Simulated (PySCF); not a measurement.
Polarisability and C₆ of Rn (radon, neutral)

[Xe] 4f14 5d10 6s2 6p5 7s1, high-spin 3P determinant (an excited configuration). Computed with PySCF 2.14 in aug-cc-pwCVTZ-DK3 (11s10p8d5f1g, 125 functions), with the spin-free X2C one-electron Hamiltonian (Gaussian nucleus). Coupled (time-dependent) response in atomic units; α is the mean over directions.

| method | mean α (bohr³) | α xx, yy, zz | C₆ (like pair) | S(−4) |
| --- | --- | --- | --- | --- |
| BP86 | 212.3 | 246.6, 195.2, 195.2 | 2817 | 42290 |

S(−4) is the Cauchy moment in α(ω) = α(0) + S(−4) ω² + …

Spin-orbit coupling is absent.

α(iu) at BP86:

```
u (hartree)  α(iu) (bohr³)
          0          212.3
     0.0500          144.4
      0.100          80.97
      0.200          39.26
      0.300          26.49
      0.500          16.05
      0.750          10.23
       1.00          7.193
       1.50          4.259
       2.00          2.905
       3.00          1.661
       5.00         0.7714
```

The components differ because the open shell of this determinant is not spherical; for a pure term their mean is the scalar polarisability.

Spin-orbit coupling, absent here, splits the open shell strongly. The outer electron is Rydberg-like, and this basis confines it to a smaller radius and binds it less than a complete one would.
